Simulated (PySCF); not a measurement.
Predicted microwave data (PySCF 2.14.0, PBE0-D3(BJ)/def2-SVP geometry optimisation, gas phase) for one isomer of C3H5F3O:

```
Rotational constants : A = 3584, B = 1796, C = 1337 MHz
Dipole components    : |μa| = 0.19 D, |μb| = 1.51 D, |μc| = 0.18 D
Inertial defect      : -44.49 u·Å²
κ                    : -0.59
```

**Question.** Which candidate fits, each taken in the one conformer that was computed?
A. `[CH3:1][O:2][C@H:3]([F:4])[CH:5]([F:6])[F:7]` with C1–O2–C3–F4 -71°, O2–C3–C5–F6 -70°
B. `[F:1][CH2:2][O:3][C@H:4]([F:5])[CH2:6][F:7]` with F1–C2–O3–C4 -74°, C2–O3–C4–F5 -78°, O3–C4–C6–F7 -69°
C. `[CH3:1][C@H:2]([OH:3])[C:4]([F:5])([F:6])[F:7]` with C1–C2–O3–H 179°
D. `[CH3:1][CH2:2][O:3][C:4]([F:5])([F:6])[F:7]` with C1–C2–O3–C4 -178°

**Answer.** B. It is FCO[C@H](F)CF, an asymmetric top, point group C1. The candidates at the same level (rigid rotor, commonest isotopes):

```json
{"SMILES": "CCOC(F)(F)F", "A (MHz)": "5057", "B (MHz)": "1650", "C (MHz)": "1618", "μa (D)": "2.42", "μb (D)": "0.85", "μc (D)": "0.00", "Δ (u·Å²)": "-93.88", "point group": "near Cs", "rotor": "–"}
{"SMILES": "FCO[C@H](F)CF", "A (MHz)": "3584", "B (MHz)": "1796", "C (MHz)": "1337", "μa (D)": "0.19", "μb (D)": "1.51", "μc (D)": "0.18", "Δ (u·Å²)": "-44.49", "point group": "C1", "rotor": "asymmetric top"}
{"SMILES": "C[C@H](O)C(F)(F)F", "A (MHz)": "3545", "B (MHz)": "2429", "C (MHz)": "1988", "μa (D)": "0.78", "μb (D)": "0.04", "μc (D)": "1.29", "Δ (u·Å²)": "-96.44", "point group": "C1", "rotor": "asymmetric top"}
{"SMILES": "CO[C@H](F)C(F)F", "A (MHz)": "3958", "B (MHz)": "1914", "C (MHz)": "1636", "μa (D)": "1.67", "μb (D)": "0.26", "μc (D)": "1.84", "Δ (u·Å²)": "-82.77", "point group": "C1", "rotor": "asymmetric top"}
```

`CO[C@H](F)C(F)F` has C 22 % too high; `CCOC(F)(F)F` has A 41 % too high; `C[C@H](O)C(F)(F)F` has C 49 % too high. No structure here is proved a minimum.

Run times: 4 timed runs behind this (PBE0-D3(BJ)/def2-SVP geometry optimisation; inputs of 12 atoms) needed 40 to 56 s of wall time each, on one thread of various Arm Neoverse and Intel Xeon processors (where recorded). Some hosts were shared, so the times are rough.
